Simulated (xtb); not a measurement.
GeI, charge +1, singlet, geometry from GFN2-xTB (a state made from the parent by changing its charge). Base run: GFN2-xTB (xtb 6.7.1).

The xtb input:
```
$ xtb mol.xyz --gfn 2 --chrg 1 --json

# file mol.xyz
2

Ge    -0.00000000    -0.00000000    -1.52512381
I      0.00000000     0.00000000     0.92082947
```

Each row names what was changed in the base input (with any setting that the change needs).

| change | ΔE vs base (mEh) | HOMO-LUMO gap (eV) | SCF cycles |
|---|---|---|---|
| base | 0.000 | 3.29 | 14 |
| etemp = 10000 | ___ | ___ | 16 |
| file = coord | 0.000 | 3.29 | 14 |
| etemp = 1000 | 0.000 | 3.29 | 14 |
| acc = 30 | 0.000 | 3.29 | 12 |

**Question.** Fill in the missing entries.

**Answer.** 
- etemp = 10000, ΔE vs base (mEh): -34.948
- etemp = 10000, HOMO-LUMO gap (eV): 3.93
